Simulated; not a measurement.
The livermorium anion Lv- inside a hard spherical wall (all orbitals vanish at R), configuration held at [Rn] 5f14 6d10 7s2 7p5 and not refilled when levels cross. Calculated with a radial shooting solver on a logarithmic mesh with Libxc functionals: scalar-relativistic Kohn-Sham, LDA (Slater exchange, VWN5 correlation), spin-polarised, spherical densities, point nucleus; open shells are filled with parallel spins first (spin-orbit coupling, left out, can overturn this in heavy ions). Eigenvalues in eV for spin up, with the zero of energy where the potential of the charges vanishes at infinity; a dash marks a level that is unbound or too diffuse for the functional's potential to be trusted. A positive occupied level is held by the wall or, in an anion where self-interaction has pushed it up, behind a barrier. The pressure on the wall is -dE/dV.

R (bohr)  E (hartree)  kinetic (hartree)    e(6p)    e(6d)    e(7s)   e(7p)  e(7d, empty)  e(6f, empty)  pressure (GPa)
12        -51881.1503          73304.393  -87.941  -19.980  -15.956   0.225         4.709         6.378          0.0117
10        -51881.1469          73304.412  -87.713  -19.754  -15.738   0.408         5.747         8.149          0.0794
8         -51881.1291          73304.506  -86.983  -19.036  -15.063   0.994         7.672        11.080           0.688
7         -51881.0980          73304.659  -86.128  -18.201  -14.292   1.705         9.458        13.364            2.29
6         -51881.0159          73305.019  -84.561  -16.685  -12.921   3.102        12.537        16.666            8.50
5         -51880.7770          73306.026  -81.634  -13.900  -10.445   6.059        18.501        21.847            37.6
3.5       -51878.7771          73314.562  -69.703   -2.970    0.017  21.617        46.253        39.666             656
2.5       -51868.3548          73357.271  -40.655   25.228   34.503  75.055        125.44        81.485            9370
2         -51843.9973          73448.010   -2.542   69.100   100.48  170.93        248.22        144.01           50400
1.5       -51746.3451          73779.190   102.93   203.96   326.64  464.87        589.99        322.49          404000

Time and hardware: 10 timed runs behind this needed 0.49 to 0.55 s of wall time each (median 0.51 s), on one thread (processor not recorded).
